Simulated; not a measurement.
The mean radii <r> (bohr) of the occupied orbitals of an atom or ion are listed with their occupations. All-electron calculation, Dirac Kohn-Sham, revPBE, spin-unpolarised, spherical densities, point nucleus. Program: a radial shooting solver on a logarithmic mesh with Libxc functionals.

| orbital | occ. | <r> |
|---|---|---|
| 1s1/2 | 2 | 0.01408 |
| 2s1/2 | 2 | 0.05841 |
| 2p1/2 | 2 | 0.04745 |
| 2p3/2 | 4 | 0.05741 |
| 3s1/2 | 2 | 0.1520 |
| 3p1/2 | 2 | 0.1430 |
| 3p3/2 | 4 | 0.1610 |
| 3d3/2 | 4 | 0.1390 |
| 3d5/2 | 6 | 0.1443 |
| 4s1/2 | 2 | 0.3314 |
| 4p1/2 | 2 | 0.3303 |
| 4p3/2 | 4 | 0.3663 |
| 4d3/2 | 4 | 0.3643 |
| 4d5/2 | 6 | 0.3752 |
| 4f5/2 | 6 | 0.3677 |
| 4f7/2 | 8 | 0.3732 |
| 5s1/2 | 2 | 0.6983 |
| 5p1/2 | 2 | 0.7294 |
| 5p3/2 | 4 | 0.8089 |
| 5d3/2 | 4 | 0.9168 |
| 5d5/2 | 6 | 0.9457 |
| 6s1/2 | 2 | 1.547 |
| 6p1/2 | 2 | 1.724 |
| 6p3/2 | 4 | 1.931 |
| 5f5/2 | 1 | 1.569 |

Name the element and its charge. Open shells, if any, fill j = l - 1/2 first.

Answer. Z = 90, thorium, charge +3: Th3+ in [Rn] 5f1. The 1s radius gives Z: for a bare nucleus <r> = (2 gamma + 1)/(2Z) with gamma = sqrt(1 - (Z/c)^2), 0.01393 bohr for Z = 90, and screening makes it slightly larger (0.01408 here). The occupations add up to 87, and the charge is Z minus that.

Cost: the calculation behind this took 0.22 s of wall time on one thread of Arm Neoverse V2. The host was shared with other jobs, which can slow a run.
